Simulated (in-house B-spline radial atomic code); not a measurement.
RPA and G0W0 on LC-wPBE: Rn⁷⁺

Configuration [Xe] 4f14 5d10 6s1, highest spin, mean-field start LC-wPBE. Computed with an all-electron radial atomic-structure program (B-spline basis): all electrons, scalar-relativistic (spin-free one-electron X2C), finite nucleus, each spin shell either full or empty, empty states to l = 9 with an (l + 1/2)⁻⁴ tail; G0W0 by contour deformation at full frequency.

Without the two-electron picture change, the correlation of inner shells comes somewhat too large for so heavy an element.

Command:
```bash
python run_gw.py task.json out
```
Settings (radii: box in bohr, nucleus in fm):
```
Z                        86
electrons                79
configuration            [Xe] 4f14 5d10 6s1
hamiltonian              x2c
method                   lc_wpbe
lmax                     9
rms_radius               5.6915
spin_polarised           True
box_radius               8.41
intervals                65
ion_configuration        [Xe] 4f14 5d10
```

Cost of the run: 23 s on 1 thread of Arm Neoverse N1 (shared host).

Energies (hartree):

```
                                     term         value
                         mean-field total  -23551.40738
Hartree-Fock functional on these orbitals  -23545.21920
                      direct second order       -7.9965
                    second-order exchange        1.9829
                         SOSEX correction        1.8886
```

Task: What is the RPA correlation energy, and what remains with SOSEX?

Result: RPA gives -7.1658 hartree (-2.47 eV per electron); RPA + SOSEX gives -5.2772, and the second-order doubles -6.0136 hartree (no singles). RPA lacks exchange-type terms and so overcorrelates at short range.

Quasi-particle levels (eV):

```
  level  occupied  mean field  Σx - vxc     Σc  QP weight     G0W0
  6s up       yes     -103.07      0.38      ?          ?        ?
5d down       yes     -135.79     -5.16  -0.43      0.970  -141.37
  5d up       yes     -136.23     -5.32  -0.28      0.959  -141.83
6s down        no      -92.41      4.52  -3.02      0.977   -90.91
```

G0W0 = mean field + (Σx - vxc) + Σc, with Σc (partial-wave tail included) taken at the quasi-particle energy. Only the outer levels were computed. Levels of low weight are left out.

Task: Where does G0W0 put 6s up?

Result: At -105.08 eV, with Σc = -2.38 eV and a quasi-particle weight of 0.980. The tabulated removal energy is 102 ± 2.1 eV (NIST, tabulated theory); the calculation leaves out spin-orbit coupling, Breit and QED terms, and what these don't explain is the method's own error.

Task: What does it cost to remove one electron (to [Xe] 4f14 5d10) by differences of total energies, each species on its own start (correlation terms add to the Hartree-Fock functional)?

Result: LC-wPBE 104.80 eV, Hartree-Fock functional 102.31 eV, + RPA 104.73 eV, + RPA + SOSEX 104.13 eV, + second order 105.15 eV. Tabulated: 102 ± 2.1 eV (NIST, tabulated theory); the calculation leaves out spin-orbit coupling, Breit and QED terms, and what these don't explain is the method's own error.
